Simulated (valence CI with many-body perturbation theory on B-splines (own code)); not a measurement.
Values are calculated unless marked as measured or tabulated.
Sg²⁵⁺: magnetic and hyperfine properties of the levels

Method: relativistic CI+MBPT: three valence electrons over a frozen Dirac-Fock core [Xe] 4f14 5d10, a basis of 8 s, 8 p, 9 d, 9 f, 6 g, 3 h, 2 i functions for each j, with the one-electron correlation potential Σ1 (screened to all orders), the two-electron term Σ2, the three-electron term Σ3, Breit, model QED; selected single and double excitations, second order for the rest (own B-spline code, finite nucleus).

No measured levels were compared; by estimate terms of the open shell hold to a few per cent of their energy, and close levels can change places; configurations with another count of f electrons can be misplaced by thousands of cm⁻¹. Core correlation moves these levels by up to 13000 cm⁻¹, and in measured spectra 5 to 20 % of such shifts remained as error; rates that hang on mixing are uncertain with them. The start configuration was taken from a lighter ion of the sequence.

A/g_I is the dipole constant over the nuclear g factor μ/I (μ in nuclear magnetons, uniformly magnetised nucleus), B/Q the quadrupole constant per barn. Both hold the static response of the core; the bare values leave it out. Large factors of s and p1/2 electrons are usually good to 5 to 10 %; those of open d and f shells near neutrality can be off by tens of per cent, and small factors of p3/2, d and f electrons come from cancelling terms and can be off by a factor of two or in sign, in half-filled shells by more. B is blank for J = 1/2, where it vanishes, and for nearly pure S terms. Energies count from the lowest level.

Levels are named by their leading jj configuration (3d3/2^4 stands for four electrons in 3d with j = 3/2), which in mixed levels can hold well under half, so a name can repeat and another be missing. Letters in brackets count levels of one name in rising energy.

| Level | E (cm⁻¹) | g | A/g_I (MHz) | A/g_I bare | B/Q (MHz/b) | B/Q bare |
| --- | --- | --- | --- | --- | --- | --- |
| (5f5/2 6s^2) J=5/2 | 0.0 | 0.854 | 3280 | 3650 | 6070 | 4750 |
| (5f5/2^2 6s) J=7/2 | 4929 | 0.699 | -129000 | -123000 | 4770 | 3680 |
| (5f5/2^2 6s) J=9/2 | 13184 | 0.984 | 125000 | 119000 | 4860 | 3740 |
| (5f5/2^2 6s) J=3/2 | 18871 | 0.496 | -235000 | -224000 | -1890 | -1430 |
| (5f5/2^2 6s) J=5/2 | 25210 | 1.052 | 222000 | 211000 | -2760 | -2090 |
| (5f5/2^3) J=9/2 | 35177 | 0.800 | 4770 | 4150 | 814 | 671 |
| (5f7/2 6s^2) J=7/2 | 45819 | 1.141 | 2160 | 2670 | 7120 | 5130 |
| (5f5/2 5f7/2 6s) J=11/2 [a] | 50484 | 1.125 | 101000 | 96800 | 6200 | 4460 |
| (5f5/2 5f7/2 6s) J=9/2 [a] | 53768 | 1.061 | -2410 | -1470 | 3680 | 2550 |
| (5f5/2 5f7/2 6s) J=7/2 [a] | 55495 | 1.177 | 82400 | 79000 | -686 | -708 |
| (5f5/2^3) J=3/2 | 57806 | 0.775 | 4800 | 4000 | -435 | -368 |
| (5f5/2^2 6s) J=1/2 | 59227 | 2.347 | 1110000 | 1060000 |  |  |
| (5f5/2 5f7/2 6s) J=9/2 [b] | 62961 | 1.061 | 43900 | 42200 | 3100 | 2270 |
| (5f5/2 5f7/2 6s) J=5/2 [a] | 64362 | 1.018 | -102000 | -95500 | -1160 | -1010 |
| (5f5/2 5f7/2 6s) J=7/2 [b] | 67162 | 0.984 | -46000 | -43100 | 48.3 | 0.0232 |
| (5f5/2^3) J=5/2 | 73149 | 0.782 | 4960 | 4140 | 805 | 623 |
| (5f5/2^2 5f7/2) J=11/2 [a] | 73386 | 0.977 | 2870 | 3170 | 1900 | 1320 |
| (5f5/2 5f7/2 6s) J=13/2 | 73593 | 1.175 | 94500 | 90600 | 9720 | 6930 |
| (5f5/2 5f7/2 6s) J=3/2 [a] | 80249 | 1.367 | 15600 | 16100 | 2410 | 1660 |
| (5f5/2 5f7/2 6s) J=5/2 [b] | 80311 | 1.272 | 197000 | 187000 | -3200 | -2460 |
| (5f5/2 5f7/2 6s) J=11/2 [b] | 83306 | 0.986 | -83000 | -77800 | 11000 | 8020 |
| (5f5/2^2 5f7/2) J=9/2 [a] | 86812 | 1.004 | 2620 | 3230 | -1810 | -1400 |
| (5f5/2 5f7/2 6s) J=3/2 [b] | 90176 | 1.258 | 135000 | 129000 | -2040 | -1510 |
| (5f5/2^2 5f7/2) J=13/2 | 93023 | 1.030 | 2330 | 3060 | 5090 | 3560 |
| (5f5/2^2 5f7/2) J=5/2 [a] | 94126 | 0.976 | 2850 | 3030 | -3650 | -2730 |
| (5f5/2^2 5f7/2) J=3/2 [a] | 94334 | 1.331 | -914 | 1450 | -1650 | -1350 |
| (5f5/2^2 5f7/2) J=7/2 [a] | 96223 | 1.002 | 2650 | 3210 | -4020 | -2990 |
| (5f5/2 5f7/2 6s) J=1/2 | 99757 | 1.040 | -307000 | -292000 |  |  |
| (5f7/2^2 6s) J=9/2 | 104500 | 1.209 | 135000 | 129000 | -267 | -147 |
| (5f5/2^2 5f7/2) J=15/2 | 105230 | 1.054 | 2060 | 3010 | 8890 | 6200 |
| (5f5/2^2 5f7/2) J=7/2 [b] | 105310 | 1.067 | 1900 | 2560 | 2220 | 1490 |
| (5f7/2^2 6s) J=13/2 | 106910 | 1.129 | 94800 | 90300 | 11200 | 8220 |
| (5f5/2^2 5f7/2) J=1/2 | 113340 | 0.266 | 10700 | 8620 |  |  |
| (5f5/2^2 5f7/2) J=3/2 [b] | 113530 | 1.063 | 2050 | 3080 | 1100 | 935 |
| (5f5/2^2 5f7/2) J=5/2 [b] | 113660 | 1.129 | 1330 | 2700 | 3570 | 2670 |
| (5f5/2^2 5f7/2) J=11/2 [b] | 114370 | 1.057 | 2000 | 2800 | 3460 | 2240 |
| (5f7/2^2 6s) J=7/2 | 114810 | 1.067 | -126000 | -119000 | -1030 | -781 |
| (5f7/2^2 6s) J=11/2 | 115300 | 1.029 | -87600 | -82500 | 9200 | 6670 |
| (5f5/2^2 5f7/2) J=9/2 [b] | 119650 | 1.117 | 1380 | 2500 | 3340 | 2220 |
| (5f5/2 5f7/2^2) J=13/2 [a] | 123980 | 1.023 | 2380 | 2750 | 4920 | 3570 |

The run behind this took 3 min on one thread of Arm Neoverse V1. The host was shared, so the time is rough.
